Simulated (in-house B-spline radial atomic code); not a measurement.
# Ionising Ra IX (Ra8+) with different functionals

Computed with a radial B-spline atomic code at the basis-set limit: scalar-relativistic (spin-free X2C) Hamiltonian, Fermi nucleus of rms radius 5.7211 fm, spin-polarised at highest spin, spherical fractional occupations for the functionals, the average over the highest-spin determinants for Hartree-Fock. The ionisation energy is the difference of two self-consistent energies, [Xe] 4f14 5d10 6s2 → [Xe] 4f14 5d10 6s1, without Breit or QED terms; ε is the level of the shell that loses the electron (its least bound occupied spin orbital). There is no spin-orbit coupling in this Hamiltonian.

```
           method                    rung  ΔSCF (eV)  -ε(6s) (eV)
     Hartree-Fock            Hartree-Fock     124.41       124.72
    HF fractional            Hartree-Fock     124.41       124.72
         LDA VWN5                     LDA     128.38       121.42
         LDA PW92                     LDA     128.38       121.41
LDA exchange-only                     LDA     126.59       119.74
              PBE                     GGA     127.72       120.77
           PBEsol                     GGA     127.74       120.88
             BLYP                     GGA     127.86       120.86
             RPBE                     GGA     127.49       120.54
             PW91                     GGA     127.88       120.93
             BP86                     GGA     127.80       120.96
             AM05                     GGA     127.74       120.90
             OLYP                     GGA     127.53       120.63
             TPSS                meta-GGA     127.16       120.39
             SCAN                meta-GGA     126.98       120.86
           r2SCAN                meta-GGA     126.90       120.66
          revTPSS                meta-GGA     127.06       120.37
             PBE0           global hybrid     127.17       122.06
            B3LYP           global hybrid     127.63       122.08
            TPSSh           global hybrid     127.00       120.94
           M06-2X           global hybrid     127.49       124.09
        BHandHLYP           global hybrid     126.80       123.40
          r2SCAN0           global hybrid     126.67       122.07
            B97-1           global hybrid          ?            ?
            HSE06  range-separated hybrid     127.17       121.65
            wB97X  range-separated hybrid     126.86       124.58
        CAM-B3LYP  range-separated hybrid     127.58       123.89
          LC-wPBE  range-separated hybrid          ?            ?
```

Task: What does B97-1 give?

Result: ΔSCF 127.39 eV, and -ε(6s) = 121.81 eV.

Task: What does LC-wPBE give?

Result: ΔSCF 127.29 eV, and -ε(6s) = 125.22 eV.

Task: Among the functionals, which spreads more, the ΔSCF values or the orbital energies?

Result: The orbital energies: ΔSCF values span about 1.79 eV and the orbital energies 5.48 eV.

Task: How do they compare with the NIST value?

Result: NIST lists 124 eV ± 2.2 (tabulated theory, ground level to ground level). Errors run from +0.41 to +4.38 eV; all lie within about twice that uncertainty, so the table can't rank the methods. Hartree-Fock also lacks correlation.

Run times: 28 timed runs behind this took 0.35 to 3.1 s of wall time each (median 0.63 s), on one thread (processor not recorded).
